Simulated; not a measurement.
Ts, 117 electrons, occupied as [Rn] 5f14 6d10 7s2 7p5 (a chosen configuration; the ground configuration is not known). Method: scalar-relativistic Kohn-Sham, PBEsol, spin-polarised, spherical densities, finite nucleus; open shells are filled with parallel spins first (spin-orbit coupling, left out, can overturn this in heavy ions); Fermi nuclear charge, rms radius 6.13 fm (estimated from 0.836 A^(1/3) + 0.57 fm); hard spherical wall at 3 bohr; computed with a radial shooting solver on a logarithmic mesh with Libxc functionals.

Local quantities along the radius. ELF = 1/(1 + alpha^2) is the electron localisation function; alpha = (tau - tau_W)/tau_unif compares the Pauli kinetic energy density with that of the uniform gas (summed over spins); -r V(r) is the screened charge that the Kohn-Sham potential of spin up presents (atomic units); s = |grad rho|/(2 (3 pi^2)^(1/3) rho^(4/3)) is the reduced gradient. tau is taken from the large components.

r (bohr)	ELF	alpha	-r V(r)	s
0.0005657	1.000	0.01042	116.5	1.221
0.0006534	1.000	0.01171	116.4	1.146
0.0007485	1.000	0.01317	116.3	1.083
0.0008645	1.000	0.01503	116.2	1.022
0.0009904	1.000	0.01716	116.0	0.9708
0.001144	1.000	0.01994	115.9	0.9235
0.001321	0.999	0.02342	115.7	0.8829
0.001513	0.999	0.02758	115.5	0.8506
0.001748	0.999	0.03322	115.3	0.8226
0.002002	0.998	0.04017	115.0	0.8019
0.002313	0.998	0.04994	114.7	0.7861
0.002649	0.996	0.06243	114.4	0.7769
0.00306	0.994	0.08069	114.0	0.7732
0.003534	0.989	0.1067	113.5	0.7754
0.004049	0.980	0.1421	113.1	0.7824
0.004676	0.963	0.1971	112.5	0.7941
0.005357	0.930	0.2741	111.9	0.8070
0.006186	0.865	0.3954	111.2	0.8182
0.007088	0.760	0.5616	110.5	0.8194
0.008186	0.609	0.8012	109.6	0.7990
0.009453	0.459	1.085	108.6	0.7425
0.01083	0.364	1.321	107.5	0.6494
0.01251	0.332	1.418	106.3	0.5213
0.01433	0.366	1.315	105.0	0.4042
0.01655	0.464	1.076	103.4	0.3195
0.01896	0.584	0.8441	101.9	0.2888
0.0219	0.692	0.6670	100.0	0.3004
0.02529	0.751	0.5764	97.95	0.3418
0.02897	0.755	0.5699	95.83	0.3950
0.03346	0.698	0.6583	93.38	0.4517
0.03834	0.578	0.8551	90.86	0.4834
0.04427	0.425	1.163	87.97	0.4569
0.05072	0.349	1.366	85.03	0.3585
0.05858	0.390	1.250	81.71	0.2377
0.06765	0.529	0.9435	78.17	0.1905
0.07751	0.652	0.7312	74.63	0.2237
0.08951	0.693	0.6663	70.66	0.3032
0.1026	0.626	0.7721	66.75	0.3819
0.1184	0.459	1.085	62.45	0.4085
0.1357	0.347	1.371	58.27	0.3194
0.1567	0.406	1.210	53.80	0.1864
0.181	0.583	0.8454	49.29	0.1719
0.2073	0.689	0.6721	45.04	0.2552
0.2395	0.671	0.6996	40.63	0.3851
0.2743	0.518	0.9639	36.58	0.4908
0.3168	0.322	1.451	32.41	0.4546
0.363	0.333	1.415	28.65	0.2678
0.4192	0.531	0.9394	24.84	0.1938
0.4841	0.642	0.7465	21.18	0.2678
0.5547	0.612	0.7967	17.96	0.3663
0.6406	0.514	0.9730	14.86	0.4384
0.7339	0.451	1.103	12.27	0.4495
0.8476	0.470	1.061	9.869	0.4351
0.971	0.518	0.9655	7.896	0.4503
1.121	0.508	0.9833	6.077	0.4896
1.295	0.450	1.105	4.534	0.4951
1.484	0.451	1.103	3.359	0.4495
1.714	0.572	0.8647	2.425	0.4321
1.963	0.720	0.6240	1.811	0.5578
2.267	0.782	0.5284	1.381	1.037
2.598	0.637	0.7543	0.7184	2.948

On this mesh the ELF has minima near r = 0.013, 0.051, 0.14, 0.32, 0.73, 1.3 bohr, which separate the shells, and maxima near 0.029 (0.75), 0.090 (0.69), 0.21 (0.69), 0.48 (0.64), 0.97 (0.52), 2.3 (0.78).

The calculation behind this took 0.45 s of wall time on one thread (processor not recorded).
